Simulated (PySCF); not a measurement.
Predicted spectroscopic data

Theoretical values (PySCF 2.14): coordinates at the GFN2-xTB level, shielding tensors at PBE0/pcSseg-1 (GIAO). Single conformer, isolated molecule, averaged over atoms made equivalent by symmetry, fast rotation or ring inversion, no relativistic terms.

Shifts are taken against calculated references (same method and geometry level): 1H, 13C vs TMS. Splittings of carbon signals by F and P are missing where no couplings were computed. Where no couplings were computed, multiplicities follow the n + 1 count of equivalent neighbours, and m marks all less simple cases (inequivalent or close neighbours, rings, F or P nearby). Acid and N–H amide carbonyl carbons lie up to 10 ppm further downfield in solution (hydrogen bonding). Shifts are as computed. Against solution values, carbons near 30 ppm lie about +3 ppm off and those near 130 ppm about +5 ppm; carbons on Cl a further +6 ppm. Of 1211 compounds with measured shifts, 218 miss one by over three times the rms of a fit or turn the order of signals round; such compounds aren't used in these exercises. Carbons bonded to Cl come out too deshielded. OH and NH positions are gas-phase values without hydrogen bonding to other molecules.

**1.** SMILES [SiH3][SiH]([SiH3])CCl, CH$_{9}$ClSi$_{3}$. 1H NMR (600 MHz, computed): δ 4.22 (m, 1H), 3.50 (d, 6H), 3.08 (d, 2H). 13C{1H} NMR (computed): δ 33.0.

**2.** `C#C[C@@H]1CC[C@@H]2C[C@@H]21`, C$_{8}$H$_{10}$. 1H NMR (600 MHz, computed): δ 2.92 (m, 1H), 1.92 (m, 1H), 1.90 (m, 1H), 1.88 (m, 1H), 1.48 (m, 1H), 1.46 (d, 1H), 1.37 (m, 1H), 1.31 (m, 1H), 0.39 (m, 1H), 0.38 (m, 1H). 13C{1H} NMR (computed): δ 92.3, 74.5, 33.3, 32.7, 31.8, 26.7, 22.3, 7.2.

**3.** `O=C(O)c1ccc(F)cc1`, C$_{7}$H$_{5}$FO$_{2}$. 1H NMR (600 MHz, computed): δ 8.60 (m, 2H), 7.44 (m, 2H), 6.34 (br s, 1H). 13C{1H} NMR (computed): δ 176.7, 169.9, 140.2, 128.8, 121.1.

Cost: 3 timed runs behind this (PBE0/pcSseg-1 NMR shielding; inputs of 14 to 18 atoms) took 23 to 31 s of wall time each, on one thread (processor not recorded).
